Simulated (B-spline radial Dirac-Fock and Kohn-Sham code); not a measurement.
**Magnetic form factor of the 5f shell of Cf²⁺**

System: Cf²⁺, configuration 1s2 2s2 2p6 3s2 3p6 3d10 4s2 4p6 4d10 4f14 5s2 5p6 5d10 5f10 6s2 6p6, inside a Watson sphere of charge -2 and radius 3 Å (a model of the Madelung potential; inside it an electron's potential energy is raised by 9.6 eV).

Level of theory: Dirac-Fock densities; a B-spline atomic structure program. ⟨j_K⟩ is the integral of the 5f radial density with the spherical Bessel function j_K(4πsr), s = sin θ/λ.

Hund's rules give S = 2, L = 6, J = 8 for 5f10, so g = 1.250, and the dipole approximation is F = ⟨j0⟩ + C₂⟨j2⟩ with C₂ = (2 − g)/g = 0.600.

```
s (Å⁻¹)     ⟨j0⟩     ⟨j2⟩    ⟨j4⟩    ⟨j6⟩  F (dipole)
      0   1.0000   0.0000  0.0000  0.0000      1.0000
   0.07   0.9421   0.0228  0.0003  0.0000      0.9558
   0.09   0.9066   0.0363  0.0007  0.0000      0.9284
   0.11   0.8647   0.0520  0.0016  0.0000      0.8958
   0.14   0.7923   0.0778  0.0037  0.0002      0.8390
   0.17   0.7127   0.1046  0.0071  0.0004      0.7755
   0.21   0.6021   0.1383  0.0138  0.0012      0.6851
   0.26   0.4675   0.1730  0.0253  0.0031      0.5714
   0.33   0.3027   0.2026  0.0448  0.0078      0.4243
    0.4   0.1754   0.2100  0.0649  0.0149      0.3014
    0.5   0.0576   0.1916  0.0883  0.0275      0.1726
   0.61  -0.0040   0.1503  0.1025  0.0418      0.0861
   0.76  -0.0215   0.0886  0.1025  0.0570      0.0316
   0.94  -0.0044   0.0334  0.0829  0.0648      0.0156
   1.16   0.0177   0.0017  0.0503  0.0602      0.0187
   1.44   0.0247  -0.0034  0.0181  0.0424      0.0226
```

Radial moments of the shell: ⟨r²⟩ = 1.667, ⟨r⁴⟩ = 6.090, ⟨r⁶⟩ = 45.42 in powers of bohr.

Values without a named source are computed, but for edge energies of neutral atoms, which are taken from tables.
